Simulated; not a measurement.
Polarisability of the americium ion Am8+, [Hg] 5f3 6p4, at imaginary frequency. Method: scalar-relativistic Kohn-Sham, LB94 model potential, spin-polarised, spherical densities, finite nucleus; open shells are filled with parallel spins first (spin-orbit coupling, left out, can overturn this in heavy ions); Fermi nuclear charge, rms radius 5.9048 fm; computed with a radial shooting solver on a logarithmic mesh with Libxc functionals. Response by self-consistent Sternheimer equations with the Hartree and adiabatic LDA kernel, the relativistic mass of each level held fixed and spin-orbit coupling left out.

| w (hartree) | alpha1(iw) (bohr^3) |
|---|---|
| 0.00266 | 3.282 |
| 0.0143 | 3.282 |
| 0.0360 | 3.280 |
| 0.0697 | 3.276 |
| 0.118 | 3.266 |
| 0.186 | 3.243 |
| 0.280 | 3.195 |
| 0.413 | 3.100 |
| 0.605 | 2.923 |
| 0.892 | 2.612 |
| 1.35 | 2.129 |
| 2.12 | 1.508 |
| 3.59 | 0.8788 |
| 6.94 | 0.3766 |
| 17.5 | 0.09293 |

Static values: alpha1 = 3.282 bohr^3 (0.4863 angstrom^3; uncoupled 5.626).

Time and hardware: the run behind this took 1.5 s on one thread (processor not recorded).
